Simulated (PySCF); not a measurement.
# Two-photon absorption: `CSC1=CC=C(B(F)F)N1C`, C6H8BF2NS

Cartesian coordinates in Å; atom numbers follow the order of the lines, from 1:
```xyz
19

C     3.2359    0.2981   -0.7388
S     1.9170   -0.9260   -0.6875
C     0.5680    0.0972   -0.2470
C     0.4454    1.4869   -0.2182
C    -0.8652    1.7577    0.2055
C    -1.5248    0.5486    0.4244
B    -2.9644    0.3784    0.8860
F    -3.5518   -0.8054    1.0520
F    -3.7095    1.4422    1.1552
N    -0.6097   -0.4590    0.1427
C    -0.8568   -1.8795    0.2063
H     3.0726    1.0263   -1.5456
H     3.3293    0.8158    0.2263
H     4.1592   -0.2599   -0.9436
H     1.2176    2.2069   -0.4752
H    -1.3131    2.7399    0.3464
H    -1.1667   -2.2782   -0.7731
H     0.0615   -2.3959    0.5218
H    -1.6491   -2.0831    0.9337
```

Computed, not measured: TDDFT CAM-B3LYP/aug-cc-pVDZ excited states, vertical, gas phase in PySCF. Geometry: PBE0-D3(BJ)/def2-SVP.

(1) How strongly do the lowest singlets absorb one photon, and two photons of half the energy?

## Answers

(1) δ for parallel linear polarisation; σ at the peak of a Lorentzian of half width 0.1 eV, single beam; Ω is circular over linear.
```tsv
state	E (eV)	f	photon λ (nm)	δ (au)	σ (GM)	Ω	main
S1	4.83	0.413	514	607	5.18	0.74	HOMO→LUMO+1 0.86
S2	4.98	0.005	498	133	1.21	1.04	HOMO→LUMO 0.69, HOMO→LUMO+12 0.12
S3	5.29	0.019	469	101	1.04	1.35	HOMO→LUMO+2 0.58, HOMO→LUMO+12 0.10
S4	5.62	0.006	441	75.5	0.87	1.50	HOMO→LUMO+3 0.70, HOMO→LUMO+2 0.14
S5	5.74	0.017	432	77.7	0.94	1.08	HOMO−1→LUMO+1 0.69, HOMO→LUMO+4 0.09
S6	5.95	0.053	417	149	1.94	0.92	HOMO→LUMO+4 0.76, HOMO−1→LUMO+1 0.09
```

Among these, the strongest one-photon state is S1, the strongest two-photon state S1, with a dipole change of 3.5 D (relaxed, norm of the difference vector).

The PySCF run behind this (19 atoms in its input) took 2.5 min of wall time on one thread of AMD EPYC 7R43. The host was shared with other jobs.
